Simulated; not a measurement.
PBE against PBE0 for ZrCl3(OH). Each level is taken at its own relaxed geometries (where no basis is named, def2-TZVP with def2 ECPs; DFT functionals carry a dispersion term only where D3 is named).

The structure compared is the lowest at PBE0 among those that both levels reach and that pass the checks made (modes over 15 cm⁻¹, clear bonding, no singlet with degenerate open orbitals and, where defined, T1 under 0.022 for singlets or 0.03 for open shells and <S²> within 0.1 of the pure value). Its geometry at PBE:

```xyz
6

Zr     0.3528    -0.2042    -0.0051
Cl     2.0470     1.2051    -0.8208
Cl     0.8740    -0.8944     2.1798
Cl     0.1358    -2.0806    -1.4029
O     -1.2873     0.7456     0.0185
H     -2.1222     1.2285     0.0306
```
Charge 0, spin multiplicity 1.

| quantity | PBE | r2SCAN | B3LYP (VWN5) | PBE0 |
|---|---|---|---|---|
| mean Cl–Zr bond of the singlet (Å) | 2.350 | 2.344 | 2.356 | (withheld) |
| mean O–H bond of the singlet (Å) | 0.965 | 0.957 | 0.957 | (withheld) |
| mean O–Zr bond of the singlet (Å) | 1.895 | 1.887 | 1.893 | (withheld) |
| highest mode of the singlet (cm⁻¹) | 3834 | 3925 | 3922 | (withheld) |
| harmonic zero-point energy of the singlet (kcal/mol) | 9.60 | 9.91 | 9.93 | (withheld) |

Problem. Estimate the withheld PBE0 values from the levels shown.

Solution. 
- mean Cl–Zr bond of the singlet (Å), PBE0: 2.338
- mean O–H bond of the singlet (Å), PBE0: 0.954
- mean O–Zr bond of the singlet (Å), PBE0: 1.879
- highest mode of the singlet (cm⁻¹), PBE0: 3980
- harmonic zero-point energy of the singlet (kcal/mol), PBE0: 10.08

PBE − PBE0: mean Cl–Zr bond of the singlet (Å) +0.012; mean O–H bond of the singlet (Å) +0.010; mean O–Zr bond of the singlet (Å) +0.017; highest mode of the singlet (cm⁻¹) -145; harmonic zero-point energy of the singlet (kcal/mol) -0.48.

Singlets are unrestricted at PBE, r2SCAN, B3LYP (VWN5), PBE0. Only some starts were tried; other isomers or loose complexes may lie lower. Multiplicity 3 is left out (borderline bonding at PBE0). Multiplicity 5 is left out (unconverged or unlike at the two levels, or too high above the lowest end found). Modes are matched by rank, not by symmetry. 

PBE0 is itself an approximate functional, so these are differences between two approximations. Differences are taken before rounding.
Like structures have the same bonds, angles within 12° and torsions within 30°; open shells and d-metal species must also agree within 0.045 Å and 12 % in the top mode, and such a diatomic may not be both longer by over 0.015 Å and stiffer by over 3 % at one level, to screen out the grossest mismatches of electronic state.
Spin–orbit coupling is left out, which matters for heavy atoms.
Bonds are judged by distance (1.2 times the sum of covalent radii, 1.32 for bridging hydrogen, 1.5 where pieces are held stiffly; atoms across a flat four-ring of two O, N, S or halogen bridges, and doubly bridged s-block atoms, are not joined).
